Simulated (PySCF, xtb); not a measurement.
B(F)(Cl)2(NH3) (BCl2FH3N), SMILES FB(Cl)Cl.N (of its parts, which are bonded in the computed structure), neutral, multiplicity 1.

Geometry: TPSSh-D3(BJ)/def2-SVP.

The numbers are results of C-PCM-ωB97X/def2-SVP run with PySCF 2.14.0, not measurements.

The values are the electrostatic part of the solvation free energy, E(continuum) − E(gas) at the gas-phase geometry, in a cavity of scaled van der Waals radii (PySCF's table); cavitation and dispersion terms are not included. In vacuum the orbital gap is 12.78 eV. The dipole moment in vacuum is 6.65 D.

```csv
solvent,ε,ΔG(elec) (kcal/mol),dipole (D),gap (eV)
water,78.36,-17.6,7.93,14.68
acetonitrile,35.69,-17.3,7.91,14.65
cyclohexanone,15.62,-16.6,7.85,14.57
```

For comparison, GFN2-xTB/ALPB(water) (xtb, at the GFN2-xTB geometry, all terms of that model) gives -19.3 kcal/mol.
